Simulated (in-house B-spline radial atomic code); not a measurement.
The outermost shell (largest non-relativistic mean radius) with and without relativity; Dirac values are averaged over j. Computed with a radial B-spline atomic code at the basis-set limit: non-relativistic Hartree-Fock and Dirac-Hartree-Fock, averages of the configuration (point nuclei without relativity, finite nuclei with it).

| ion | configuration | outermost shell | radius non-relativistic (bohr) | radius Dirac (bohr) | radius change (%) | level non-relativistic (eV) | level Dirac (eV) | spin-orbit splitting (eV) |
| --- | --- | --- | --- | --- | --- | --- | --- | --- |
| Ta | [Xe] 4f14 5d3 6s2 | 6s | 3.9203 | 3.5307 | -9.9359 | -5.979 | -6.9118 | - |
| W | [Xe] 4f14 5d4 6s2 | 6s | 3.7981 | 3.3946 | -10.624 | -6.196 | -7.2568 | - |
| Re | [Xe] 4f14 5d5 6s2 | ? | ? | ? | ? | ? | ? | ? |
| Os | [Xe] 4f14 5d6 6s2 | 6s | 3.6037 | 3.1731 | -11.95 | -6.556 | -7.867 | - |
| Ir | [Xe] 4f14 5d7 6s2 | 6s | 3.5237 | 3.0796 | -12.604 | -6.710 | -8.1462 | - |
| Pt | [Xe] 4f14 5d9 6s1 | ? | ? | ? | ? | ? | ? | ? |
| Au | [Xe] 4f14 5d10 6s1 | 6s | 3.7006 | 3.0609 | -17.285 | -6.008 | -7.9368 | - |
| Hg | [Xe] 4f14 5d10 6s2 | ? | ? | ? | ? | ? | ? | ? |
| Tl | [Xe] 4f14 5d10 6s2 6p1 | 6p | 3.9263 | 3.8471 | -2.0164 | -5.235 | -5.1198 | 0.94725 |
| Pb | [Xe] 4f14 5d10 6s2 6p2 | 6p | 3.4569 | 3.3688 | -2.5496 | -6.527 | -6.4848 | 1.502 |
| Bi | [Xe] 4f14 5d10 6s2 6p3 | 6p | 3.1365 | 3.0508 | -2.7328 | -7.788 | -7.8082 | 2.1036 |
| Po | [Xe] 4f14 5d10 6s2 6p4 | 6p | 2.895 | 2.8132 | -2.8241 | -9.053 | -9.1358 | 2.7598 |
| At | [Xe] 4f14 5d10 6s2 6p5 | 6p | 2.7022 | 2.6242 | -2.8849 | -10.337 | -10.486 | 3.4753 |

Q: Fill in the row of Re.

A: outermost shell: 6s; radius non-relativistic (bohr): 3.6942; radius Dirac (bohr): 3.277; radius change (%): -11.292; level non-relativistic (eV): -6.386; level Dirac (eV): -7.5724.

Q: Fill in the row of Pt.

A: outermost shell: 6s; radius non-relativistic (bohr): 3.7588; radius Dirac (bohr): 3.1388; radius change (%): -16.494; level non-relativistic (eV): -5.931; level Dirac (eV): -7.7338.

Q: Fill in the row of Hg.

A: outermost shell: 6s; radius non-relativistic (bohr): 3.3284; radius Dirac (bohr): 2.8434; radius change (%): -14.572; level non-relativistic (eV): -7.103; level Dirac (eV): -8.9263.

Q: Which member changes most?

A: Gold (Au): its 6s shell contracts by 17.3 %.

Timing: 26 timed runs behind this needed 0.1 to 2.9 s of wall time each (median 0.91 s), on one thread (processor not recorded).
